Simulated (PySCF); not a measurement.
Numbering as in the mapped SMILES `[CH3:1][O:2][C:3](=[O:4])[c:5]1[cH:6][n:7][cH:8][n:9]1[SiH3:10]`. Hydrogens are named by the atom that carries them.

Geometry: PBE0-D3(BJ)/def2-SVP; GIAO shifts from PySCF 2.14.0 with density-fitted response routines, gas phase, non-relativistic, averaged over equivalent atoms.

At PBE0/pcSseg-1 (217 basis functions, 35 s wall time on 1 thread of an Arm Neoverse V2, shared host):
| atoms | δ (ppm) |
| --- | --- |
| C3 | 168.2 |
| C8 | 150.3 |
| C6 | 143.3 |
| C5 | 130.7 |
| C1 | 52.5 |
| O4 | 391.0 |
| O2 | 171.3 |
| N7 | 317.0 |
| N9 | 193.3 |
| Si10 | -51.3 |
| H(C6) | 7.85 |
| H(C8) | 7.48 |
| H(Si10) | 5.05 |
| H(C1) | 3.90 |

Chemical shifts δ = σref − σ; TMS for $^{13}$C (σref 184.41) and $^{29}$Si (σref 351.99) and $^{1}$H (σref 31.27); $^{17}$O (σref 334.56) against H2O; $^{15}$N (σref 265.67) vs NH3, all at this level.

What do these become at KT3/pcSseg-1?

## Answers


```json
{"atoms": "C3", "δ at KT3/pcSseg-1": "155.1", "change": "-13.1"}
{"atoms": "C8", "δ at KT3/pcSseg-1": "136.9", "change": "-13.4"}
{"atoms": "C6", "δ at KT3/pcSseg-1": "130.1", "change": "-13.2"}
{"atoms": "C5", "δ at KT3/pcSseg-1": "120.9", "change": "-9.8"}
{"atoms": "C1", "δ at KT3/pcSseg-1": "51.6", "change": "-0.9"}
{"atoms": "O4", "δ at KT3/pcSseg-1": "364.7", "change": "-26.3"}
{"atoms": "O2", "δ at KT3/pcSseg-1": "171.4", "change": "+0.1"}
{"atoms": "N7", "δ at KT3/pcSseg-1": "294.3", "change": "-22.7"}
{"atoms": "N9", "δ at KT3/pcSseg-1": "181.6", "change": "-11.7"}
{"atoms": "Si10", "δ at KT3/pcSseg-1": "-55.0", "change": "-3.7"}
{"atoms": "H(C6)", "δ at KT3/pcSseg-1": "7.58", "change": "-0.27"}
{"atoms": "H(C8)", "δ at KT3/pcSseg-1": "7.28", "change": "-0.20"}
{"atoms": "H(Si10)", "δ at KT3/pcSseg-1": "4.93", "change": "-0.12"}
{"atoms": "H(C1)", "δ at KT3/pcSseg-1": "3.85", "change": "-0.05"}
```

Chemical shifts δ = σref − σ; TMS for $^{13}$C (182.31 ppm), $^{29}$Si (365.51 ppm), $^{1}$H (31.32 ppm); $^{17}$O (329.03 ppm) vs H2O; NH3 for $^{15}$N (262.01 ppm), all at this level.

The largest change is at O4 (ester carbonyl oxygen). Cost: 217 basis functions, 48 s wall time on 1 thread of an Arm Neoverse V2, shared host. The order of the carbon signals is the same at both levels.

Unscaled 17O shifts of doubly bonded oxygen tend to come out too high, by tens of ppm or more. Experimental scales use liquid or dissolved standards, which lie at an offset from isolated NH3 (liquid NH3: subtract about 20 ppm) and H2O (liquid H2O: subtract about 36 ppm). Unscaled 15N shifts of sp2 nitrogen come out 20 to 40 ppm too high even then.
